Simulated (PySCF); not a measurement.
## NMR data sheet: C₆H₇NO₂Si

```
Formula                               : C6H7NO2Si
SMILES                                : C=C1O[Si@@H](C#N)C=C[C@@H]1O
InChI                                 : InChI=1S/C6H7NO2Si/c1-5-6(8)2-3-10(4-7)9-5/h2-3,6,8,10H,1H2/t6-,10+/m0/s1
Point group of the computed structure : C1
Degrees of unsaturation               : 5
Carbon signals                        : 6
Proton signals                        : 7
```

Mapped SMILES: `[CH2:1]=[C:2]1[O:3][Si@@H:4]([C:5]#[N:6])[CH:7]=[CH:8][C@@H:9]1[OH:10]`. Hydrogens are named by the atom that carries them. Ha(C1) is cis to O3; Hb(C1) is trans to O3.

- structure optimised with GFN2-xTB
- shieldings: GIAO PBE0/pcSseg-1
- program: PySCF
- relativity neglected, a single conformation, isolated molecule

Referencing at the same level of theory: TMS for $^{1}$H and $^{13}$C and $^{29}$Si; NH3 for $^{15}$N; $^{17}$O vs H2O.

```tsv
carbon	δC, type	δH (multiplicity)	HMBC from (2–3 bonds)	span of the C tensor (ppm)
C1	98.4, CH2	Hb(C1) 4.66 (br s); Ha(C1) 4.82 (br s)	H(C9)	165
C2	162.0, C	–	H(C8), H(Si4), Ha(C1), H(C9), Hb(C1)	194
C5	125.6, C	–	H(C7), H(Si4)	342
C7	136.3, CH	6.45 (m)	H(C8), H(Si4), H(C9)	234
C8	157.8, CH	7.61 (m)	H(C7), H(Si4), H(C9)	255
C9	73.0, CH	4.72 (m)	H(C8), H(C7), Ha(C1), Hb(C1)	44
```

Other nuclei:
| atoms | nucleus | environment | δ (ppm) | σ (ppm) |
| --- | --- | --- | --- | --- |
| H(Si4) | $^{1}$H | hydrogen on a silicon bonded to 2 C, O, in a 6-membered ring | 5.55 | 26.16 |
| H(O10) | $^{1}$H | hydrogen on an alcohol oxygen | 0.94 | 30.78 |
| Si4 | $^{29}$Si | silicon bonded to 2 C, O, H, in a 6-membered ring | -53.8 | 403.0 |
| N6 | $^{15}$N | nitrile nitrogen | 356.7 | -89.0 |
| O3 | $^{17}$O | oxygen bonded to C, Si, in a 6-membered ring | 92.7 | 243.3 |
| O10 | $^{17}$O | alcohol oxygen | 78.1 | 258.0 |

Carbon types of the structure: 2 × C, 3 × CH, 1 × CH2, leaving 2 H on heteroatoms. δC 162.0: alkene carbon bearing oxygen; an sp2 carbon further deshielded by the attached heteroatom. δC 157.8, 136.3: alkene CH; an sp2 carbon of a C=C bond. δC 125.6: nitrile carbon; typical of a nitrile. δC 98.4: β carbon of an enol-ether or enamine type C=C; the O or N lone pair pushes π density onto this β carbon and shields it. δC 73.0: allylic sp3 CH bonded to O; deshielded by the electronegative neighbour.

OH and NH positions are those of a molecule without intermolecular hydrogen bonds; in solution they move with solvent, concentration and temperature, and exchange usually removes their couplings. Shifts are as computed. Against solution values, carbons near 30 ppm lie about +3 ppm off and those near 130 ppm about +5 ppm. Of 1211 compounds with measured shifts, 218 miss one by over three times the rms of a fit or turn the order of signals round; such compounds aren't used in these exercises. Experimental scales use liquid or dissolved standards, which lie at an offset from isolated NH3 (liquid NH3: subtract about 20 ppm) and H2O (liquid H2O: subtract about 36 ppm). Unscaled 15N shifts of sp2 nitrogen come out 20 to 40 ppm too high even then. No couplings were computed; multiplicities are counted from neighbouring protons, with m where these are inequivalent, close in shift, in a saturated or five-membered ring or joined by F or P, and br s for small geminal =CH2 splittings.

Time and hardware: the PBE0/pcSseg-1 NMR shielding run behind this (17 atoms in its input) took 28 s of wall time on one thread of Intel Xeon 6975P-C, with a peak memory of 1 GiB. The host was shared with other jobs.
